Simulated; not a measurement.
A series at Y: from `[NH2][Y]([NH2])[NH2]`, ligands are replaced one by one, each step taking up CH₃OH and setting free NH₃; n counts the steps. PBE0-D4/def2-TZVP geometries. Each molecule was computed in one conformer, which needn't be the lowest.

```
n                molecule  HOMO energy, ωB97M-V/def2-TZVPP (eV)
0  `[NH2][Y]([NH2])[NH2]`                                 -8.69
1   `C[O][Y]([NH2])[NH2]`                                     ?
2    `C[O][Y]([NH2])[O]C`                                 -8.85
3     `C[O][Y]([O]C)[O]C`                                 -9.49
```

**Question.** By hand: fit a straight line y = ȳ + b (n − n̄) to the 3 given rows and predict n = 1.

**Answer.** n̄ = 1.667, ȳ = -9.010; Σ(n − n̄)(y − ȳ) = -1.120, Σ(n − n̄)² = 4.667, so b = -0.240 eV a step. Prediction: -9.010 + (-0.240) × (-0.667) = -8.85 eV.

**Question.** By hand: compare with the computed value, -8.78 eV, and give the steps along the whole series.

**Answer.** The line misses by 0.07 eV (computed minus predicted). Steps: -0.09, -0.07, -0.64 eV.

One step carries most of the change, so a line is a poor guide. The highest orbital can change its character along such a series. The miss is 8.7 % of the series' range.

Wall-clock times of runs on species here: PBE0-D4/def2-TZVP vibrational analysis (3 runs), 96 s to 7 min each. They ran on 2 to 4 threads of various AMD EPYC and Arm Neoverse processors, plus one NVIDIA H100 GPU for one of the runs. Shared hosts and GPUs; development build.
